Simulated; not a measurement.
Ideal-gas functions of `O[Si](Cl)(Br)Br` at 800 K and 1 bar, from a frequency run at PBE0-D4/def2-TZVP.

Molar mass 240.35 g/mol, point group C1 (symmetry number 1), electronic degeneracy 1, moments of inertia 351.973, 610.2, 780.949 u Å². Harmonic wavenumbers (cm⁻¹, unscaled): 98, 128, 171, 191, 232, 260, 365, 507, 583, 822, 962, 3900.

Use S(trans) = R[1.5 ln M + 2.5 ln T − 1.1517]; rotational temperatures θ = 24.2544 K / I; S(rot) = R[ln(√π/σ · √(T³/θAθBθC)) + 1.5]; for each mode x = 1.438777 ν̃/T, S = R[x/(eˣ − 1) − ln(1 − e⁻ˣ)] and H = RT x/(eˣ − 1); 1 cm⁻¹ = 0.0119627 kJ/mol; R = 8.31446 J/(mol·K).

Question: By hand: the entropy, in J/(mol·K).

Answer: Translation 197.7. Rotation: θ = 0.0689, 0.0397, 0.0311 K, giving 139.6. Vibration, mode by mode: 22.76, 20.54, 18.15, 17.24, 15.64, 14.71, 11.96, 9.36, 8.29, 5.78, 4.72, 0.06, in all 149.2. Electronic 0.0. Sum 486.5 J/(mol·K).

Question: By hand: H − E and G − E in kJ/mol, counted from the electronic energy.

Answer: Zero-point energy ½ × 8219 × 0.0119627 = 49.2; thermal vibration 51.8; translation, rotation and pV give 4 RT = 26.6. H − E = 127.6 kJ/mol, and G − E = 127.6 − 800 × 486.5/1000 = -261.6 kJ/mol.

Vibration gives 31 % of the entropy, 43.3 J/(mol·K) of it from the modes under 150 cm⁻¹: soft modes count most, and the harmonic formula is weakest for them. The sum counts one conformer and one mirror image; others add a mixing term.

Wall times of runs on this molecule (6 atoms): PBE0-D4/def2-TZVP relaxation, 27 s; PBE0-D4/def2-TZVP vibrational analysis, 1.7 min. They ran on 4 threads (processor not recorded). The program was a development build.
